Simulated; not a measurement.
Reactions of CH6O3Si (`CO[SiH](O)O`).

Gas-phase electronic energies from the program, PBE0-D4/def2-TZVP geometries. CCSD(T)/CBS adds triple-zeta CCSD(T) − MP2 to the extrapolated MP2 energy (def2 sets, frozen cores). This one scheme is used for every species. DFT in def2-TZVPP. def2 core potentials past Kr. For In outer-core shells are correlated without core-valence functions, which leaves a few kJ/mol of doubt a bond. Each species was taken in one conformer, which may not be the lowest.

| reaction | HF/CBS(def2) (kcal/mol) | r2SCAN-D4 (kcal/mol) | ωB97M-V (kcal/mol) | CCSD(T)/CBS(def2) (kcal/mol) |
| --- | --- | --- | --- | --- |
| `CO[SiH](O)O` + `[OH][AlH][CH2]O[SiH2]F` → `O[SiH](O)O[SiH2]F` + `CO[CH2][AlH][OH]` | -8.3 | -7.6 | -7.1 | -7.6 |
| `CO[SiH](O)O` + H₂S → `CO[SiH](O)S` + H₂O | 17.5 | 12.5 | 13.0 | 12.2 |
| `CO[SiH](O)O` → CH₃OH + `O[Si]O` | 63.4 | 63.1 | 58.0 | 60.4 |
| `CO[SiH](O)O` + `[OH][In]([OH])[SH]` → `O[SiH](O)S` + `C[O][In]([OH])[OH]` | 36.1 | 30.9 | 31.9 | 30.8 |
| `CO[SiH](O)O` → `OO` + `CO[SiH]` | 187.3 | 181.2 | 176.5 | 180.8 |
| `CO[SiH](O)O` → H₂O + `CO[Si]O` | 64.0 | 62.9 | 57.9 | 59.5 |
| `CO[SiH](O)O` → `C[Si](O)(O)O` | -21.6 | -26.1 | -25.8 | -25.9 |
| `CO[SiH](O)O` → `OC(O)O[SiH3]` | 74.0 | 71.1 | 71.1 | 73.6 |
| `CO[SiH](O)O` + `O[Si](O)(F)F` → `O[SiH](O)O[Si](O)(F)F` + CH₃OH | -5.9 | -5.5 | -5.5 | -5.8 |
| `CO[SiH](O)O` + `C=C(F)[SiH](O)O` → `CO[SiH](O)[SiH](O)O` + `C=C(O)F` | 48.5 | 43.4 | 45.9 | 47.1 |

Largest T1 diagnostic: 0.017, for `C[O][In]([OH])[OH]`.

Wall-clock times of runs on species here (3 to 15 atoms): PBE0-D4/def2-TZVPP single point (22 runs), 0.2 to 9 s each on 2 to 4 threads, plus one NVIDIA H100 GPU for 3 of the runs; PBE0-D4/def2-TZVP vibrational analysis (16 runs), 0.8 s to 2.6 min each on 2 to 4 threads. They ran on various AMD EPYC, Arm Neoverse and Intel Xeon processors (where recorded). Some hosts and some GPUs were shared, so the times are rough. The program was a development build.
